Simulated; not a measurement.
Values are calculated unless marked as measured or tabulated.
The scandium ion Sc+, configuration [Ar] 3d1 4s1 (the NIST ground configuration).

Level of theory: non-relativistic Kohn-Sham, SCAN, spin-polarised, spherical densities, point nucleus; open shells are filled with parallel spins first; meta-GGA in the generalised Kohn-Sham scheme (a radial shooting solver on a logarithmic mesh with Libxc functionals).

Energy parts (hartree):
total: -760.43680
kinetic: 759.74487
electron-nucleus: -1794.85951
Hartree: 313.50167
exchange-correlation: -38.82383

Orbitals (lengths in bohr, moments of r in powers of bohr):
orbital,occ.,eigenvalue (hartree),<r^4>,<r^2>,<1/r>
1s up,1,-161.5831,0.0001360,0.007277,20.53
1s down,1,-161.5820,0.0001360,0.007278,20.53
2s up,1,-17.78226,0.03506,0.1408,4.268
2s down,1,-17.76984,0.03496,0.1406,4.270
2p up,3,-14.68752,0.02850,0.1173,4.186
2p down,3,-14.67784,0.02839,0.1171,4.188
3s up,1,-2.35143,2.947,1.348,1.290
3s down,1,-2.30729,2.944,1.350,1.288
3p up,3,-1.54807,4.598,1.614,1.166
3p down,3,-1.50381,4.428,1.598,1.168
3d up,1,-0.37957,37.31,3.849,0.7952
4s up,1,-0.38239,238.7,12.55,0.3867

The highest occupied level is 3d up at -10.329 eV. The density falls to 0.001 e/bohr^3 at r = 4.27 bohr. Virial ratio -V/T = 2.00091. The spin density at the nucleus is 3.035 e/bohr^3 (1s 0.058, 2s -0.206, 3s 0.135, 4s 3.049), a Fermi contact field of 159 T. Summed over all electrons, <r^2> = 29.73 bohr^2, which gives a Langevin (diamagnetic) susceptibility term of -23.5 x 10^-6 cm^3/mol. For comparison, the ionisation energy in NIST's Atomic Spectra Database is 12.800 eV (measured). In exact Kohn-Sham theory the highest level is minus the ionisation energy, but local and semilocal functionals leave it too shallow, through self-interaction and a potential that decays too fast; potentials with the right tail come closer. The electron density at the nucleus is 6183 e/bohr^3. Spin moment in Bohr magnetons: 2.

Empty levels of this run are not shown, since the potential may be unsettled where no density lies.

The run behind this took 0.23 s of wall time on one thread (processor not recorded).
